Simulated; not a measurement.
Steps of a relaxation of C₃H₇OSb (`C[CH]1C[O][SbH]1`) with RKS PBE0-D4/def2-TZVP.

```sh
$ dft run in.yaml --threads 4 --pin off --events-out ev --progress --plain --max-ram 10444MiB
```

```yaml
crystal:
  periodic: [false, false, false]
  atoms:
    - {symbol: C, position_ang: [-1.388466, 0.585258, -0.415179]}
    - {symbol: C, position_ang: [-0.074166, -0.180425, -0.456634]}
    - {symbol: C, position_ang: [0.437772, -0.672070, 0.918047]}
    - {symbol: O, position_ang: [1.312867, 0.352021, 1.409630]}
    - {symbol: Sb, position_ang: [1.731308, 1.141765, -0.453170]}
    - {symbol: H, position_ang: [-1.630457, 1.065920, -1.385015]}
    - {symbol: H, position_ang: [-2.230424, -0.098392, -0.165262]}
    - {symbol: H, position_ang: [-1.371552, 1.377463, 0.362739]}
    - {symbol: H, position_ang: [-0.068829, -0.956994, -1.246919]}
    - {symbol: H, position_ang: [0.982260, -1.642757, 0.793485]}
    - {symbol: H, position_ang: [-0.383045, -0.846407, 1.656113]}
    - {symbol: H, position_ang: [2.759632, -0.180683, -0.983736]}
basis:
  gaussian: {orbitals: def2-TZVP}
hamiltonian: {xc: pbe0, dispersion: d4}
relax: {f_tol: 0.005, max_steps: 150}
```

Positions (Å) and forces (eV/Å) along the path, 11 of 12 steps:

```xyz
12
step=1 energy=-11805.3975 eV
C    -1.388    0.585   -0.415   -0.240    0.110    0.059
C    -0.074   -0.180   -0.457    0.285    0.055   -0.141
C     0.438   -0.672    0.918   -0.097   -0.230    0.086
O     1.313    0.352    1.410    0.039    0.024   -1.073
Sb    1.731    1.142   -0.453   -0.542   -1.063    0.819
H    -1.630    1.066   -1.385    0.144   -0.240    0.459
H    -2.230   -0.098   -0.165    0.409    0.315   -0.116
H    -1.372    1.377    0.363    0.001   -0.376   -0.372
H    -0.069   -0.957   -1.247   -0.003    0.392    0.430
H     0.982   -1.643    0.793   -0.211    0.577    0.077
H    -0.383   -0.846    1.656    0.412    0.147   -0.386
H     2.760   -0.181   -0.984   -0.197    0.289    0.159
12
step=2 energy=-11805.4894 eV
C    -1.380    0.582   -0.411   -0.131    0.018    0.003
C    -0.068   -0.172   -0.468   -0.055   -0.160   -0.043
C     0.440   -0.667    0.897   -0.120   -0.271    0.162
O     1.334    0.338    1.372   -0.063    0.028   -0.168
Sb    1.686    1.101   -0.445   -0.014    0.355    0.178
H    -1.631    1.052   -1.370    0.043   -0.053    0.133
H    -2.205   -0.099   -0.152    0.128    0.107   -0.038
H    -1.358    1.369    0.355   -0.003   -0.096   -0.109
H    -0.071   -0.944   -1.245   -0.023    0.102    0.131
H     0.973   -1.628    0.777   -0.075    0.172    0.038
H    -0.369   -0.818    1.634    0.135    0.028   -0.140
H     2.725   -0.169   -0.910    0.179   -0.230   -0.147
12
step=3 energy=-11805.4999 eV
C    -1.376    0.581   -0.411   -0.028   -0.017    0.004
C    -0.066   -0.176   -0.462   -0.047   -0.034   -0.012
C     0.432   -0.672    0.904   -0.008   -0.005   -0.026
O     1.320    0.342    1.371    0.037   -0.012    0.011
Sb    1.689    1.111   -0.436   -0.007    0.038    0.036
H    -1.616    1.056   -1.365    0.006   -0.002    0.002
H    -2.201   -0.096   -0.162    0.004    0.006   -0.003
H    -1.357    1.360    0.356    0.003    0.002   -0.005
H    -0.072   -0.947   -1.234   -0.004    0.008   -0.006
H     0.970   -1.625    0.790   -0.005    0.028    0.014
H    -0.376   -0.821    1.633    0.017    0.016   -0.010
H     2.729   -0.167   -0.951    0.031   -0.027   -0.006
12
step=4 energy=-11805.5003 eV
C    -1.379    0.579   -0.410    0.006    0.006   -0.003
C    -0.069   -0.175   -0.464    0.000   -0.003    0.011
C     0.432   -0.670    0.903   -0.005   -0.019   -0.007
O     1.327    0.338    1.370    0.007   -0.002   -0.005
Sb    1.693    1.111   -0.434    0.002   -0.004    0.004
H    -1.620    1.054   -1.364   -0.001    0.001   -0.005
H    -2.204   -0.099   -0.162    0.001   -0.005    0.001
H    -1.360    1.359    0.356   -0.001    0.005    0.001
H    -0.074   -0.945   -1.236    0.006   -0.001   -0.002
H     0.965   -1.626    0.790    0.003    0.002    0.004
H    -0.375   -0.815    1.633   -0.004    0.010    0.004
H     2.740   -0.167   -0.948   -0.016    0.010   -0.001
12
step=5 energy=-11805.5004 eV
C    -1.379    0.579   -0.411   -0.001   -0.005    0.000
C    -0.068   -0.176   -0.463   -0.002    0.014    0.006
C     0.432   -0.671    0.903    0.002   -0.010   -0.008
O     1.330    0.335    1.370    0.003    0.004    0.003
Sb    1.691    1.113   -0.432    0.004   -0.020    0.002
H    -1.618    1.053   -1.365    0.000    0.000   -0.004
H    -2.203   -0.099   -0.163   -0.003   -0.002    0.001
H    -1.360    1.360    0.355   -0.001    0.003    0.000
H    -0.072   -0.944   -1.236    0.005    0.000   -0.001
H     0.963   -1.628    0.792    0.001   -0.002    0.003
H    -0.375   -0.812    1.634   -0.005    0.006    0.003
H     2.736   -0.165   -0.951   -0.005    0.012   -0.005
12
step=6 energy=-11805.5006 eV
C    -1.378    0.578   -0.412   -0.001   -0.008    0.001
C    -0.067   -0.176   -0.461   -0.002    0.018   -0.003
C     0.432   -0.673    0.905    0.004   -0.001   -0.002
O     1.334    0.330    1.371    0.005    0.001    0.004
Sb    1.691    1.113   -0.430    0.000   -0.003    0.000
H    -1.617    1.052   -1.367    0.000   -0.002   -0.001
H    -2.203   -0.099   -0.164   -0.003    0.001    0.000
H    -1.361    1.360    0.354   -0.001   -0.001   -0.001
H    -0.069   -0.943   -1.235    0.000   -0.002    0.002
H     0.958   -1.631    0.795   -0.003   -0.004    0.000
H    -0.376   -0.808    1.636   -0.003    0.000    0.001
H     2.735   -0.159   -0.959    0.002    0.001   -0.002
12
step=7 energy=-11805.5002 eV rejected
C    -1.379    0.577   -0.412    0.013    0.047   -0.006
C    -0.067   -0.172   -0.461   -0.007   -0.051    0.026
C     0.431   -0.672    0.904   -0.010    0.007    0.013
O     1.335    0.327    1.372    0.019    0.015    0.006
Sb    1.693    1.115   -0.426   -0.010   -0.003   -0.006
H    -1.616    1.048   -1.368   -0.018    0.009   -0.006
H    -2.205   -0.098   -0.161    0.006   -0.016    0.000
H    -1.360    1.361    0.351   -0.018    0.007   -0.001
H    -0.069   -0.946   -1.228    0.009    0.014   -0.042
H     0.955   -1.630    0.789    0.011   -0.023    0.015
H    -0.376   -0.807    1.635    0.001   -0.003    0.001
H     2.735   -0.157   -0.961    0.004   -0.002   -0.001
12
step=8 energy=-11805.5006 eV
C    -1.379    0.578   -0.412    0.001   -0.004    0.001
C    -0.067   -0.174   -0.460   -0.003    0.012   -0.002
C     0.432   -0.673    0.906    0.002    0.000   -0.003
O     1.337    0.327    1.371    0.006    0.004    0.000
Sb    1.693    1.114   -0.428   -0.002   -0.006    0.004
H    -1.618    1.050   -1.368    0.001   -0.002    0.000
H    -2.203   -0.100   -0.164   -0.001    0.001    0.000
H    -1.364    1.361    0.353    0.000   -0.002   -0.001
H    -0.067   -0.941   -1.235    0.000   -0.001    0.002
H     0.955   -1.633    0.795   -0.002   -0.003    0.000
H    -0.376   -0.806    1.637   -0.003    0.000    0.001
H     2.735   -0.159   -0.962    0.002    0.002   -0.001
12
step=9 energy=-11805.4988 eV rejected
C    -1.381    0.576   -0.412   -0.033    0.046   -0.007
C    -0.069   -0.171   -0.462    0.110    0.000    0.036
C     0.435   -0.667    0.902   -0.101   -0.140    0.175
O     1.345    0.324    1.378   -0.049   -0.015   -0.126
Sb    1.693    1.111   -0.422    0.054    0.083   -0.048
H    -1.619    1.045   -1.369   -0.015    0.012   -0.005
H    -2.205   -0.102   -0.162    0.007   -0.008    0.002
H    -1.364    1.359    0.351   -0.019    0.019    0.008
H    -0.068   -0.939   -1.234    0.016   -0.011   -0.013
H     0.950   -1.632    0.792    0.008    0.021   -0.003
H    -0.375   -0.799    1.634    0.027   -0.003   -0.021
H     2.734   -0.159   -0.962   -0.007   -0.003    0.000
12
step=11 energy=-11805.5006 eV rejected
C    -1.380    0.577   -0.413   -0.002    0.002    0.000
C    -0.066   -0.171   -0.458   -0.001    0.000    0.002
C     0.431   -0.672    0.907   -0.001   -0.004    0.003
O     1.344    0.321    1.373    0.000   -0.003   -0.006
Sb    1.695    1.115   -0.424   -0.001   -0.003   -0.003
H    -1.618    1.047   -1.370    0.000    0.000    0.000
H    -2.202   -0.103   -0.165    0.000    0.000    0.000
H    -1.368    1.361    0.351    0.000    0.000    0.001
H    -0.063   -0.938   -1.233    0.002    0.002   -0.001
H     0.947   -1.637    0.797    0.000    0.003    0.001
H    -0.377   -0.800    1.639    0.001    0.001   -0.001
H     2.733   -0.155   -0.971    0.002    0.002    0.004
12
step=12 energy=-11805.5006 eV
C    -1.380    0.578   -0.412    0.000    0.001    0.000
C    -0.066   -0.172   -0.459    0.001   -0.001   -0.001
C     0.431   -0.673    0.907    0.001    0.000    0.000
O     1.342    0.322    1.372    0.001   -0.001   -0.001
Sb    1.694    1.114   -0.426   -0.001    0.002    0.001
H    -1.618    1.048   -1.369    0.000    0.000    0.000
H    -2.203   -0.102   -0.164    0.000    0.000    0.000
H    -1.367    1.361    0.351    0.000    0.000    0.000
H    -0.065   -0.939   -1.234    0.000    0.000    0.000
H     0.949   -1.636    0.797   -0.001    0.000    0.000
H    -0.377   -0.801    1.639    0.000    0.000    0.000
H     2.736   -0.155   -0.968   -0.001   -0.001    0.000
```

Run time 31 s (4 threads of an Intel Xeon 6975P-C on a shared host); peak host memory 0.65 GiB.
